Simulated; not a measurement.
A geometry optimisation was started from the structure below. C4H6Si (intended: SMILES C1=C[SiH2]C=C1), force-field geometry of the drawing.

```xyz
11

Si    -0.9071    -1.0141     0.1580
C      0.8703    -0.9224    -0.2453
C      1.2726     0.3423    -0.2751
C      0.2214     1.3278     0.0148
C     -0.9739     0.8065     0.2634
H     -1.7027    -1.5325    -0.9643
H     -1.1463    -1.6524     1.4606
H      1.5195    -1.7663    -0.4360
H      2.2940     0.6225    -0.4957
H      0.4043     2.3941     0.0256
H     -1.8521     1.3945     0.4940
```
Charge 0, spin multiplicity 1.

### Question
What does the optimisation end at, by PBE0-D3(BJ)/def2-TZVP, restricted?

### Answer
After 6 energy evaluations the energy has fallen by 3.61 kcal/mol and the intended bonds are there. The end point (C2v): minimum.

Final geometry:
Bond lengths (Å): Si1–C2 1.863, Si1–C5 1.863, Si1–H6 1.488, Si1–H7 1.488, C2–C3 1.342, C2–H8 1.082, C3–C4 1.477, C3–H9 1.087, C4–C5 1.342, C4–H10 1.087, C5–H11 1.082; angles (°): C2–Si1–C5 92.8, C2–Si1–H6 113.9, C2–Si1–H7 113.9, C5–Si1–H6 113.9, C5–Si1–H7 113.9, H6–Si1–H7 108.2, Si1–C2–C3 106.6, Si1–C2–H8 131.0, C3–C2–H8 122.5, C2–C3–C4 117.0, C2–C3–H9 123.5, C4–C3–H9 119.5, C3–C4–C5 117.0, C3–C4–H10 119.5, C5–C4–H10 123.5, Si1–C5–C4 106.6, Si1–C5–H11 131.0, C4–C5–H11 122.5.

Bonds are judged by distance (1.2 times the sum of covalent radii, 1.32 for bridging hydrogen, 1.5 where pieces are held stiffly; atoms across a flat four-ring of two O, N, S or halogen bridges, and doubly bridged s-block atoms, are not joined).
